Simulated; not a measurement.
Reactions of C$_{3}$H$_{7}$BFGa (`C=C[B](C)[GaH][F]`).

Isolated molecules relaxed with PBE0-D4/def2-TZVP; ΔE leaves out vibrations. CCSD(T)/CBS adds triple-zeta CCSD(T) − MP2 to the extrapolated MP2 energy (def2 sets, frozen cores). This one scheme is used for every species, atoms too. DFT in def2-TZVPP. No spin–orbit coupling; open shells (•) take unrestricted orbitals. Spin–orbit coupling would lower the free atoms: a little for B, C, F; clearly for Ga. For Ga, Se outer-core shells are correlated without core-valence functions, so the limit isn't a true one: a few kJ/mol of doubt a bond, and 10 to 20 or more in all where bonds break to atoms. Scalar relativity is left out up to krypton. One conformer a species, not always the lowest.

```tsv
reaction	CCSD(T)/CBS(def2) (kJ/mol)
`C=C[B](C)[GaH][F]` + disiloxane → `[F][GaH][O][SiH3]` + `C=CB(C)[SiH3]`	32
`C=C[B](C)[GaH][F]` + `O=CBCl` → `C=CB(C)BCl` + `O=[CH][GaH][F]`	21
`C=C[B](C)[GaH][F]` → B• + 3 C• + F• + Ga• + 7 H•	4924
`C=C[B](C)[GaH][F]` + `C[Se]BCl` → `C[Se][GaH][F]` + `C=CB(C)BCl`	?
`C=C[B](C)[GaH][F]` + `ClBCl` → `[F][GaH][Cl]` + `C=CB(C)BCl`	-25
`C=C[B](C)[GaH][F]` + `C=N` → `C=CB(C)C=N` + `[F][GaH2]`	-16
`C=C[B](C)[GaH][F]` + SiH₄ → `C=CB(C)[SiH3]` + `[F][GaH2]`	13
`C=C[B](C)[GaH][F]` + `N=CO` → `[OH][GaH][F]` + `C=CB(C)C=N`	?
`C=C[B](C)[GaH][F]` + `N=CF` → `C=CB(C)C=N` + `[F][GaH][F]`	?
`C=C[B](C)[GaH][F]` + `BN[SiH3]` → `B[NH][GaH][F]` + `C=CB(C)[SiH3]`	5
```

Problem. Fill in the missing values. (An estimate is asked.)

Solution. Computed: `C=C[B](C)[GaH][F]` + `C[Se]BCl` → `C[Se][GaH][F]` + `C=CB(C)BCl`: -20.4 kJ/mol; `C=C[B](C)[GaH][F]` + `N=CO` → `[OH][GaH][F]` + `C=CB(C)C=N`: -84.2 kJ/mol; `C=C[B](C)[GaH][F]` + `N=CF` → `C=CB(C)C=N` + `[F][GaH][F]`: -140.3 kJ/mol.

Largest T1 diagnostic: 0.016, for `O=CBCl`.

Wall times of runs on species here (4 to 14 atoms): PBE0-D4/def2-TZVPP single point (21 runs), 0.45 to 7.5 s each on 2 to 4 threads, plus one NVIDIA H100 GPU for one of the runs; PBE0-D4/def2-TZVP vibrational analysis (19 runs), 9 s to 3.3 min each on 2 to 4 threads, plus one NVIDIA H100 GPU for 2 of the runs. They ran on various AMD EPYC, Arm Neoverse and Intel Xeon processors (where recorded). Some hosts and some GPUs were shared with other jobs. The program was a development build.
